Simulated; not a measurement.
Consider the substitution at a C–Sn bond: `[CH3][SnH]([OH])[F]` + `OB(O)Cl` → `COB(O)Cl` + `[OH][SnH2][F]`.

Calculated with an electronic-structure code (gas phase, PBE0-D4/def2-TZVP geometries, no zero-point term in ΔE). CCSD(T)/CBS adds triple-zeta CCSD(T) − MP2 to the extrapolated MP2 energy (def2 sets, frozen cores). This one scheme is used for every species. Functionals use def2-TZVPP. Elements past krypton have def2 core potentials. For Sn outer-core shells are correlated without core-valence functions, which leaves a few kJ/mol of doubt a bond. Each species was taken in one conformer, which may not be the lowest.

```
             level  ΔE (kJ/mol)
              PBE0         90.4
SCS-MP2/def2-TZVPP         92.6
```

(1) What does CCSD(T)/CBS give? (Estimate.)

Largest T1 diagnostic among the species: 0.014.

## Answers

(1) The program gave: +97.5 kJ/mol. The listed levels differ from it by -7.1, -4.9 kJ/mol.

In def2-TZVPP, CCSD(T) changes the Hartree–Fock value by +14.3 kJ/mol (the triples alone add +1.1 kJ/mol) and MP2 changes it by +22.8 kJ/mol.

CCSD(T)/CBS has its own doubt, a few kJ/mol and more with outer-core shells, so smaller differences from it don't rank the levels.

Wall-clock times of runs on species here (6 to 9 atoms): PBE0-D4/def2-TZVPP single point (4 runs), 1.6 to 10 s each; PBE0-D4/def2-TZVP vibrational analysis (3 runs), 45 s to 4 min each. They ran on 2 to 4 threads of AMD EPYC 7R13 (where recorded). Some hosts were shared, and the program was a development build.
